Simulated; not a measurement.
An input meant for SiI₂ (charge 0, singlet).

```yaml
crystal:
  periodic: [false, false, false]
  atoms:
    - {symbol: Si, position_ang: [0.005119, -0.006925, -1.028344]}
    - {symbol: I, position_ang: [1.945418, -0.019893, 0.524108]}
    - {symbol: I, position_ang: [-1.950537, 0.026818, 0.504237]}
basis:
  gaussian: {orbitals: def2-SVP, final_grid: {core_spheres: 8, valence_spheres: 7, degree: 23}}
magnetization: {spin_polarized: true, initial_magnetization: 8}
hamiltonian: {xc: {name: r2SCANh}, dispersion: d4}
scf: {omitted_lower_state_checks: [starts]}
```

```sh
$ dft run in.yaml --threads 4 --pin off --events-out ev --progress --plain --max-ram 3916MiB
```

It prints (some lines left out):

```
Functional definition: r2SCANh
838 factors; integrals over basis functions are off by at most 4.4e-4 eV
mean field evaluation 1: about -24055.3842 eV, gradient 2.2e1 eV
mean field evaluation 2: about -24052.8271 eV, gradient 3.0e1 eV
mean field evaluation 4: about -24060.1563 eV, gradient 1.2e0 eV
mean field evaluation 8: about -24060.1975 eV, gradient 2.1e-1 eV
mean field evaluation 16: about -24060.1981 eV, gradient 2.3e-4 eV
mean field -24060.19805803 eV, -884.1959700446 hartree, gradient 3.6e-6 eV, S^2 20.006932; 0 other end points of the search recorded, 0 dependent functions left out
reference -24060.19806746 eV, -884.1959703913 hartree; 36, 28 occupied and 34, 42 virtual orbitals, 838 factors
Total energy: -24060.22947383 eV, -884.1971245541 hartree
Checks for a lower state left out: starts
```

In this input the spin is set far too high (8 unpaired electrons typed, 0 in the singlet as meant). Self-consistency was reached. The result belongs to that input, not to the species as meant.

In the def2 sets I takes a core potential; there is no spin–orbit coupling.

Time and hardware: the calculation behind this (3 atoms in its input) took 1.8 s of wall time on 4 threads of Arm Neoverse V2. The host was shared with other jobs. The program was a development build.
